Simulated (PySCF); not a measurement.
Spin-rotation constants: SMILES Cc1[se]nnc1Cl, C₃H₃ClN₂Se

Cartesian coordinates in Å; atom numbers follow the order of the lines, from 1:
```xyz
10

C    -1.465   -0.230    0.078
C     0.016   -0.291   -0.006
Se    1.044   -1.831   -0.019
N     2.499   -0.709   -0.116
N     2.186    0.491   -0.129
C     0.881    0.786   -0.071
Cl    0.376    2.418   -0.082
H    -1.920   -1.060   -0.458
H    -1.820    0.711   -0.340
H    -1.786   -0.279    1.120
```

Method used: GIAO PBE/pcSseg-1 magnetisability, rotational g tensor and spin-rotation constants, non-relativistic, gas phase (PySCF). Geometry: GFN2-xTB.

The calculation is non-relativistic, which matters for the atoms heavier than Zn.

Question: Give the nuclear spin-rotation constants along the inertial axes (H = +C I·J) beside the isotropic shieldings.

Answer: Rotational constants 3.2239, 1.0368, 0.7884 GHz. A star marks the isotopologue with that one atom substituted, in its own axes.
| atom | isotope | Caa (kHz) | Cbb (kHz) | Ccc (kHz) | mean (kHz) | σ (ppm) |
| --- | --- | --- | --- | --- | --- | --- |
| N4 | 14N | 1.206 | 0.240 | 0.078 | 0.508 | -207.8 |
| N5 | 14N | 1.204 | 0.255 | 0.063 | 0.507 | -204.6 |
| Cl7 | 35Cl | 0.365 | 0.403 | 0.177 | 0.315 | 737.5 |
| H8 | 1H | -0.173 | -0.058 | -0.051 | -0.094 | 28.5 |
| H9 | 1H | 0.035 | -0.097 | -0.074 | -0.045 | 28.6 |
| H10 | 1H | -0.353 | -0.086 | 0.007 | -0.144 | 29.0 |
| C1 | 13C* | 0.512 | 0.148 | 0.099 | 0.253 | 167.0 |
| C2 | 13C* | 1.308 | 0.534 | 0.156 | 0.666 | 16.8 |
| Se3 | 77Se* | 14.188 | 2.579 | 2.111 | 6.293 | 280.6 |
| C6 | 13C* | 1.322 | 0.323 | 0.236 | 0.627 | 37.7 |

For the geometry as given, no vibrational averaging.

Question: How do the rotational constants and the g tensor change when H8, H9, H10 are replaced by deuterium?

Answer: Constants 2.8356, 1.0275, 0.7613 GHz; g -0.0726, -0.0170, 0.0006, against -0.0821, -0.0172, 0.0007 before.

The PySCF run behind this (10 atoms in its input) took 39 s of wall time on one thread of Intel Xeon Platinum 8375C, with a peak memory of 0.65 GiB. The host was shared with other jobs, which can slow a run.
